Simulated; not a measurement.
C₂H₇BSiZn (`[CH3][Zn][CH]1B[SiH2]1`), relaxed with RKS PBE0-D4/def2-TZVP from a GFN2-xTB geometry. The force threshold is 0.005 eV/Å; the program also tests the step.

Charge 0, multiplicity 1.

Start:

```xyz
12

C     1.035    0.973   -2.383
Zn    0.624   -0.107   -0.706
C     0.172   -0.970    1.057
B    -1.199   -1.592    1.192
Si   -1.149    0.202    1.851
H     1.163    2.025   -2.143
H     0.225    0.898   -3.102
H     1.942    0.638   -2.878
H     1.071   -1.419    1.477
H    -1.638   -2.670    1.262
H    -1.300    1.477    1.111
H    -0.945    0.544    3.263
```

```csv
step,energy (eV),largest force (eV/Å),largest move (Å)
1,-59147.6962,0.939,0.000
2,-59147.8953,0.504,0.138
3,-59147.9464,0.454,0.110
4,-59147.9628,0.311,0.069
5,-59147.9763,0.085,0.137
6,-59147.9777,0.065,0.043
7,-59147.9779,0.047,0.037
8,-59147.9785,0.035,0.010
9,-59147.9786,0.010,0.011
10,-59147.9787,0.013,0.024
11,-59147.9789,0.057,0.057
12,-59147.9790,0.032,0.006
13,-59147.9791,0.010,0.011
14,-59147.9792,0.007,0.020
15 (rejected),-59147.9791,0.055,0.057
16,-59147.9792,0.013,0.028
17,-59147.9792,0.027,0.031
18,-59147.9793,0.014,0.003
19,-59147.9793,0.002,0.013
20,-59147.9794,0.010,0.040
21 (rejected),-59147.9793,0.046,0.047
22,-59147.9794,0.004,0.018
23,-59147.9794,0.007,0.017
24,-59147.9794,0.006,0.013
25,-59147.9794,0.006,0.010
26,-59147.9794,0.006,0.013
27,-59147.9794,0.004,0.009
28,-59147.9794,0.002,0.010
```

End:

```xyz
12

C     0.949    0.996   -2.165
Zn    0.483    0.046   -0.544
C     0.233   -1.066    1.071
B    -1.099   -1.675    1.199
Si   -1.062    0.210    1.651
H     1.399    1.962   -1.929
H     0.053    1.173   -2.766
H     1.656    0.420   -2.765
H     1.224   -1.461    1.293
H    -1.614   -2.739    1.310
H    -1.200    1.314    0.640
H    -1.022    0.820    3.005
```

Run time 96 s (4 threads of an Intel Xeon Platinum 8488C on a shared host); peak host memory 0.77 GiB.
